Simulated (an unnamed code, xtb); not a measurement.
# CH2AlISi: which of two structures lies lower

Structure a: `[I][Al]1[CH]=[SiH]1`, a singlet. Structure b: a singlet given by its coordinates. Both are isolated molecules in the gas phase, relaxed with PBE0-D3(BJ)/def2-SVP.

a (Å):

```json
{"atom": "C", "x (Å)": "-1.1147", "y (Å)": "0.4970", "z (Å)": "0.9643"}
{"atom": "Al", "x (Å)": "-0.8609", "y (Å)": "-1.1846", "z (Å)": "0.1545"}
{"atom": "I", "x (Å)": "-0.4910", "y (Å)": "-2.6182", "z (Å)": "-1.8032"}
{"atom": "Si", "x (Å)": "-1.1758", "y (Å)": "-0.6317", "z (Å)": "2.3282"}
{"atom": "H", "x (Å)": "-1.1956", "y (Å)": "1.5782", "z (Å)": "0.8052"}
{"atom": "H", "x (Å)": "-1.3839", "y (Å)": "-0.2908", "z (Å)": "3.7810"}
```

b (Å):

```yaml
atoms:
  - { symbol: C, position_ang: [-1.1309, -0.1990, 0.4222] }
  - { symbol: Al, position_ang: [0.8391, -0.8981, 0.7342] }
  - { symbol: I, position_ang: [2.6429, 0.4928, -0.2726] }
  - { symbol: Si, position_ang: [-1.2128, -1.7356, 1.4056] }
  - { symbol: H, position_ang: [-2.0983, 0.2731, 0.1870] }
  - { symbol: H, position_ang: [-0.3920, 0.4865, -0.0642] }
```

Close contacts (Å): C1–Al2 2.11, C1–Si4 1.83, Al2–I3 2.49, Al2–Si4 2.32, C1–H5 1.10, C1–H6 1.12, Al2–H6 2.02.

Problem. Estimate E(b) − E(a) at the level CCSD(T)/def2-SVP + ΔMP2/def2-TZVPP.

Solution. Too close to call at this level: CCSD(T)/def2-SVP + ΔMP2/def2-TZVPP gives E(b) − E(a) = −0.56 kcal/mol.

The same difference at several levels:

| level | geometry | E(b) − E(a) (kcal/mol) | departure from the last row (kcal/mol) | job, with rough time for the two |
| --- | --- | --- | --- | --- |
| PBE0-D3(BJ)/def2-SVP | PBE0-D3(BJ)/def2-SVP | −1.11 | −0.55 | optimisation, 90 s |
| HF/def2-SVP | PBE0-D3(BJ)/def2-SVP | +6.51 | +7.07 | part of the CCSD(T) run |
| MP2/def2-SVP | PBE0-D3(BJ)/def2-SVP | +2.33 | +2.89 | part of the CCSD(T) run |
| CCSD(T)/def2-SVP | PBE0-D3(BJ)/def2-SVP | +0.22 | +0.78 | single point |
| CCSD(T)/def2-SVP + ΔMP2/def2-TZVPP | PBE0-D3(BJ)/def2-SVP | −0.56 |  | single point, 35 s |

The largest departure from CCSD(T)/def2-SVP + ΔMP2/def2-TZVPP is that of HF/def2-SVP, 7.07 kcal/mol. Levels run at GFN2-xTB geometries aren't shown. The last row adds to CCSD(T) the change of the MP2 difference between the two basis sets, here −0.78 kcal/mol.

With harmonic frequencies from PBE0-D3(BJ)/def2-SVP (ideal gas, rigid rotor, one conformer each, 1000 K, 1 atm): the zero-point term adds +1.17 kcal/mol; ΔH is +0.55 and ΔG −0.51 kcal/mol.

The correlated steps freeze 15 core orbitals; the filled d shell of I is correlated, in a basis made for valence electrons. Atoms past krypton carry core potentials in the def2 sets and no spin–orbit term is included. Run with the unnamed code; the last row on 1 thread of Arm Neoverse V1 on a shared host.

Cost: timed runs (inputs of 6 atoms) on one thread of Arm Neoverse V1. The machines were shared, so the times are rough. The unnamed code was a development build.
